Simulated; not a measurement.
Reactions of `B[Se]CF`.

Isolated molecules relaxed with PBE0-D4/def2-TZVP; ΔE leaves out vibrations. CCSD(T)/CBS adds triple-zeta CCSD(T) − MP2 to the extrapolated MP2 energy (def2 sets, frozen cores). This one scheme is used for every species. DFT in def2-TZVPP. For Br, Se outer-core shells are correlated without core-valence functions, which leaves a few kJ/mol of doubt a bond. Scalar relativity is left out up to krypton. Each species was taken in one conformer, which may not be the lowest. Close contacts that the SMILES don't draw, and that count in the energies: Al···Cl 2.52 Å in `C[SiH](Cl)[SiH2][AlH2]`; Al···F 2.01 Å in `FC[Se][AlH2]`; Cl···B 2.25 Å in `B[SiH2][SiH](C)Cl`; O···B 1.66 Å in `BC(O)O`.

| reaction | MP2/CBS(def2) (kcal/mol) | r2SCAN-D4 (kcal/mol) | CCSD(T)/CBS(def2) (kcal/mol) |
| --- | --- | --- | --- |
| `B[Se]CF` + `C=C[SiH2]Br` → `B[Se]C=C` + `FC[SiH2]Br` | 3.0 | 2.8 | 3.2 |
| `B[Se]CF` + `C[SiH](Cl)[SiH2][AlH2]` → `FC[Se][AlH2]` + `B[SiH2][SiH](C)Cl` | 4.2 | 6.6 | 5.6 |
| `B[Se]CF` + `N[SiH3]` → `FCN[SiH3]` + `B[SeH]` | -1.4 | -2.5 | -2.2 |
| `B[Se]CF` + `C=O` → `B[Se]C=O` + `CF` | -10.6 | -12.6 | -9.8 |
| `B[Se]CF` + `[SiH3]CS` → `FCSC[SiH3]` + `B[SeH]` | -2.3 | -2.7 | -2.3 |
| `B[Se]CF` + `C=C` → `B[Se]C=C` + `CF` | -3.8 | -2.6 | -2.6 |
| `B[Se]CF` + `[SiH3][SiH3]` → `B[Se][SiH2][SiH3]` + `CF` | -25.9 | -22.7 | -24.3 |
| `B[Se]CF` + `OCC(O)O` → `OC[Se]CF` + `BC(O)O` | 30.4 | 28.2 | 31.2 |

Largest T1 diagnostic: 0.016, for `B[Se]C=O`.

Wall-clock times of runs on species here (4 to 13 atoms): PBE0-D4/def2-TZVPP single point (21 runs), 0.35 to 5.5 s each; r2SCAN-D4/def2-TZVPP single point (21 runs), 0.75 to 7.5 s each; CCSD(T)/def2-TZVPP single point (21 runs), 1 s to 6.3 min each; PBE0-D4/def2-TZVP vibrational analysis (15 runs), 4 s to 2.9 min each. They ran on 2 to 4 threads of various AMD EPYC, Arm Neoverse and Intel Xeon processors (where recorded). Some hosts were shared, and the program was a development build.
